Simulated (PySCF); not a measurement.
Job file and geometry (Å, from GFN2-xTB) of an NMR shielding run on `InChI=1S/C2H9BrSi2/c1-2-5(3)4/h5H,2H2,1,4H3/t5-/m1/s1`, GIAO PBE0/pcSseg-1 NMR shielding, non-relativistic, gas phase (PySCF 2.14.0, density-fitted response routines); density fitting, a coarse starting grid and PySCF grid level 2 are the driver's defaults:

```
$ OMP_NUM_THREADS=1 python probes_run.py task.json out

{"job": {"kind": "nmr", "xc": "PBE0", "basis": "pcSseg-1"}, "charge": 0, "multiplicity": 1}
C     -1.693296    -0.853300     0.085824
C     -1.156760     0.404920    -0.583211
Si     0.415381     1.036047     0.285364
Si     2.171486    -0.475910     0.214893
Br     0.940833     2.941063    -0.796713
H     -2.580798    -1.218825    -0.427651
H     -1.960823    -0.653255     1.121728
H     -0.946471    -1.646453     0.076116
H     -1.933011     1.174015    -0.582209
H     -0.940304     0.189423    -1.633082
H      0.037827     1.563860     1.601062
H      2.177228    -1.260569     1.451128
H      3.462293     0.195449     0.077631
H      2.005738    -1.396937    -0.913046
```

Question: What does the program print?

Answer: 
```
coarse grid: 52768 points
cycle   1  E = -3233.8237493111  dE = -1.104e+00  |g| = 7.460e-01  |ddm| = 3.321e+00
cycle   2  E = -3233.8195836152  dE =  4.166e-03  |g| = 4.811e-01  |ddm| = 7.064e-01
cycle   3  E = -3233.8577979074  dE = -3.821e-02  |g| = 1.595e-01  |ddm| = 5.115e-01
cycle   4  E = -3233.8644426652  dE = -6.645e-03  |g| = 2.483e-02  |ddm| = 1.563e-01
cycle   5  E = -3233.8645340157  dE = -9.135e-05  |g| = 5.517e-03  |ddm| = 2.355e-02
cycle   6  E = -3233.8645424563  dE = -8.441e-06  |g| = 1.396e-03  |ddm| = 7.500e-03
final grid: 107696 points
cycle   7  E = -3233.8645949716  dE =  1.417e-07  |g| = 1.668e-03  |ddm| = 3.527e-03
cycle   8  E = -3233.8645946189  dE =  3.527e-07  |g| = 2.048e-03  |ddm| = 4.027e-03
cycle   9  E = -3233.8645956201  dE = -1.001e-06  |g| = 6.725e-05  |ddm| = 2.274e-03
cycle  10  E = -3233.8645956214  dE = -1.316e-09  |g| = 9.970e-06  |ddm| = 8.394e-05
cycle  11  E = -3233.8645956214  dE = -1.910e-11  |g| = 2.555e-06  |ddm| = 1.362e-05
converged SCF energy = -3233.8645956214

GIAO shielding tensors (ppm)
atom      isotropic    diamagn.    paramagn.     s11        s22        s33       span
  0 C      176.896     248.677     -71.781    169.842    172.298    188.549     18.707
  1 C      168.317     252.895     -84.578    154.882    165.838    184.231     29.348
  2 Si     349.420     878.249    -528.830    295.619    359.100    393.540     97.921
  3 Si     458.793     880.036    -421.243    439.322    462.991    474.065     34.743
  4 Br    2726.045    3124.914    -398.869   2535.288   2802.482   2840.365    305.077
  5 H       30.198      28.750       1.448     25.005     27.261     38.329     13.324
  6 H       30.776      30.393       0.384     26.250     28.909     37.170     10.919
  7 H       30.949      31.452      -0.503     25.628     30.816     36.404     10.776
  8 H       30.170      30.477      -0.308     24.680     30.379     35.450     10.769
  9 H       30.439      31.810      -1.372     26.012     30.419     34.885      8.873
 10 H       26.186      28.830      -2.644     21.806     25.173     31.580      9.773
 11 H       28.085      28.980      -0.895     24.576     25.755     33.923      9.348
 12 H       28.117      28.535      -0.418     24.089     26.816     33.445      9.356
 13 H       28.129      29.428      -1.299     24.719     26.588     33.080      8.361
```

Relativistic effects, spin–orbit coupling among them, are left out; they matter for Br and for the light atoms bonded to it.

Size and cost of the density-fitted run: 168 basis functions, 39 s wall time on 1 thread of an Arm Neoverse V1, shared host; peak memory 0.83 GiB.
